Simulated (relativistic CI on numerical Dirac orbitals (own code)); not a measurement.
## Sensitivity of the levels of Sg38+ to α and to the nuclear radius

Method of calculation: Dirac-Coulomb-Breit CI, KLI orbitals optimised for each configuration, derivatives by finite differences, unscaled Slater integrals, QED left out (own radial code, finite nucleus).

Configuration list (outside the closed core [Kr] 4d10 4f14): 5s2 5p6, 5s2 5p5 5d, 5s2 5p5 5f, 5s 5p6 5d, 5s 5p6 5f, 5p6 5d2, 5p5 5d3, 5p5 5d2 5f. Double excitations out of closed p, d and f shells are left out; levels of such configurations are missing from the list, as are those of other unlisted configurations, and high levels can miss mixing partners.

With x = (α/α₀)² − 1 an excitation energy changes as ω = ω₀ + qx; K = 2q/ω₀ is the relative enhancement. Terms are leading LS components, so labels can repeat. The field-shift factor is F = δν/δ⟨r²⟩ for the transition from the lowest level.

Lowest level 5s2 5p6 1S_0.

```csv
Level,ω₀ (cm⁻¹),q (cm⁻¹),K,F (GHz/fm²)
5s2 5p5 5d 3P°_0,1142220,73730,0.129,138
5s2 5p5 5d 3P°_1,1178352,83570,0.142,142
5s2 5p5 5d 3F°_3,1193113,76180,0.128,134
5s2 5p5 5d 3D°_2,1201584,76040,0.127,139
5s2 5p5 5d 3F°_4,1409919,323600,0.459,189
5s2 5p5 5d 1D°_2,1426333,323200,0.453,198
5s2 5p5 5d 3D°_3,1460944,321800,0.44,202
5s2 5p5 5d 1P°_1,1583997,339300,0.428,167
5s2 5p5 5d 3F°_2,2606017,2.394e+06,1.84,-2890
5s2 5p5 5d 1P°_1,2723785,2.344e+06,1.72,-2790
5s2 5p5 5d 3P°_2,2852752,2.644e+06,1.85,-2820
5s2 5p5 5d 3F°_3,2867419,2.639e+06,1.84,-2820
5s2 5p5 5f 3D_1,2914206,389200,0.267,-149
```

At this charge energies of transitions that change n are usually good to better than 1 %, and those within a shell (Δn = 0) to a few per cent.
